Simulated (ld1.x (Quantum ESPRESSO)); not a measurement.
# Ho (Z = 67): ultrasoft pseudisation with LDA (PZ), fully relativistic reference atom.

- Element: Ho (Z = 67)
- Generator: ld1.x (Quantum ESPRESSO) 7.5
- Type: ultrasoft
- Functional: LDA (PZ)
- Relativity: fully relativistic
- Frozen core: [Xe] 4f10
- Valence charge: 3
- Reference configuration: 5d1 6s1 6p1
- Partial waves: 6s (bound): rcut 1.00, rcutus 1.40 bohr; 6s channel at 1.8 Ry: rcut 1.00, rcutus 1.40 bohr; 6p (bound): rcut 3.10, rcutus 4.30 bohr; 6p channel at 0.75 Ry: rcut 3.10, rcutus 4.30 bohr; 5d (bound): rcut 2.65, rcutus 3.55 bohr; 5d channel at 5.05 Ry: rcut 2.65, rcutus 3.55 bohr
- Local potential: all-electron potential smoothed inside 4.05 bohr (lloc = -1)
- Core correction: none
- Augmentation charge: PSQ, inside the norm-conserving radii

Open shells are filled in proportion to 2j + 1 (rel_dist='average').

(1) Does the generator finish with these settings?

Answers

(1) No. ld1.x (Quantum ESPRESSO) 7.5 stopped with "chargeps: negative rho": the pseudo-density turned negative during the self-consistent test, most likely because a state had been found with a wrong node count and its wave set to zero before. The 6s radius of 1.40 bohr lies inside the outermost node of the all-electron wave at 1.51 bohr. Before that it printed "Warning: n=1, l=0 expected 0 nodes, found 1".

Run time: the run behind this lasted 0.79 s of wall time on one thread (processor not recorded).
